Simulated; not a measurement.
Gas-phase electronic energies from the program, PBE0-D4/def2-TZVP geometries. CCSD(T)/CBS is the MP2 limit (def2-TZVPP, def2-QZVPP) plus CCSD(T) − MP2 in def2-TZVPP, frozen cores. Each species was taken in one conformer, which may not be the lowest.

Consider the formal exchange of groups at a B–O bond: `BOCC(F)(F)F` + `CC1C=N1` → `BC1(C)C=N1` + `OCC(F)(F)F`.

| species | HF/CBS(def2) energy (Eh) |
| --- | --- |
| `BOCC(F)(F)F` | -476.20151 |
| `CC1C=N1` | -170.95434 |
| `BC1(C)C=N1` | -196.21114 |
| `OCC(F)(F)F` | -450.89161 |

Task: Work out ΔE.

Result: ΔE = (-196.21114) + (-450.89161) − (-476.20151) − (-170.95434) = 0.05310 Eh = +139.4 kJ/mol. CCSD(T)/CBS gives +123.3 kJ/mol.

Largest T1 diagnostic among the species: 0.013.

In def2-TZVPP, CCSD(T) changes the Hartree–Fock value by −12.9 kJ/mol (the triples alone add −2.7 kJ/mol) and MP2 changes it by −16.0 kJ/mol. Leaving LDA and LC-ωPBE aside and taking each functional with its dispersion term where it has one, the values, not all of them listed here, spread over 17.9 kJ/mol, from revPBE-D4 to CAM-B3LYP-D4. LDA lies +5.2 kJ/mol from PBE without D4.

Wall-clock times of runs on species here (9 to 11 atoms): revPBE-D4/def2-TZVPP single point (4 runs), 0.6 to 2.5 s each; CCSD(T)/def2-TZVPP single point (4 runs), 45 s to 8.7 min each. They ran on 2 to 4 threads of various AMD EPYC and Arm Neoverse processors. The hosts were shared, so the times are rough. The program was a development build.
